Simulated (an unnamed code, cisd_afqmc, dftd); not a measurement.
System: CBrF3, charge 0, singlet. CBrF3 (bromo(trifluoro)methane, SMILES FC(F)(F)Br).
B3LYP-D3(BJ)/def2-TZVP minimum from the unnamed code:
```
C
F 1 1.3292
F 1 1.3292 2 108.76
F 1 1.3292 2 108.76 3 118.30
Br 1 1.9489 2 110.17 3 -120.85
```
Charge 0, spin multiplicity 1.

Quantity: atomisation energy (electronic, to ground-state atoms), in kcal/mol. Open shells are spin-unrestricted; no spin-orbit coupling. Correlated methods leave the cores frozen (noble-gas shells, and filled d and f shells in the p block). No relativity. AFQMC is phaseless with a CISD trial state; ± is one standard error, without the phaseless bias. Outlying blocks are dropped, and bars are widened where a walk drifts. Over all cases where full CI ran beside it in this data, AFQMC minus full CI had a median of +0.1 mEh and passed +0.4 mEh in a tenth of the cases. CBS(X,Y): correlation extrapolated as X^-3, Hartree-Fock from the larger set (Q,5: extrapolated as (X+1)exp(-9√X)). A bracket is a step between two methods taken in the basis named. Double hybrids freeze cores in their MP2 part. Spin-orbit terms, left out, reach several kcal/mol for Br and I, and more for heavier atoms.

```
level                                                                      program  atomisation energy (kcal/mol)  difference against the last row
-------------------------------------------------------------  -------------------  -----------------------------  -------------------------------
HF/CBS(cc-pVQZ,cc-pV5Z)                                                    unnamed                          262.4                           -157.4
PBE-D4/def2-TZVPD                                                  unnamed + dftd4                          447.6                             27.8
r2SCAN-D3(BJ)/def2-TZVPD                                           unnamed + dftd3                          426.4                              6.6
r2SCAN/def2-TZVPD                                                          unnamed                          426.0                              6.2
B3LYP-D4/def2-TZVPD                                                unnamed + dftd4                          413.4                             -6.4
wB97X-V/def2-TZVPD                                                         unnamed                          420.8                              1.0
B2GP-PLYP-D4/def2-TZVPD                                            unnamed + dftd4                          411.9                             -7.9
MP2/cc-pVDZ                                                                unnamed                          397.7                            -22.1
CCSD/cc-pVQZ                                                               unnamed                          398.8                            -21.0
CCSD(T)/cc-pVTZ                                                            unnamed                          403.8                            -16.0
CCSD(T)/CBS(cc-pVTZ,cc-pVQZ)                                               unnamed                          418.7                             -1.1
CCSDT(Q)/cc-pVDZ                                                           unnamed                          374.6                            -45.2
AFQMC/CISD/cc-pVTZ                                                      cisd_afqmc                    404.2 ± 0.3                            -15.6
CCSD(T)/CBS(cc-pVQZ,cc-pV5Z) + [AFQMC/CISD - CCSD(T)]/cc-pVTZ  unnamed + cisd_afqmc                    419.5 ± 0.3                             -0.3
CCSD(T)/CBS(cc-pVQZ,cc-pV5Z) + [CCSDT(Q) - CCSD(T)]/cc-pVDZ                unnamed                          419.8                              0.0
```
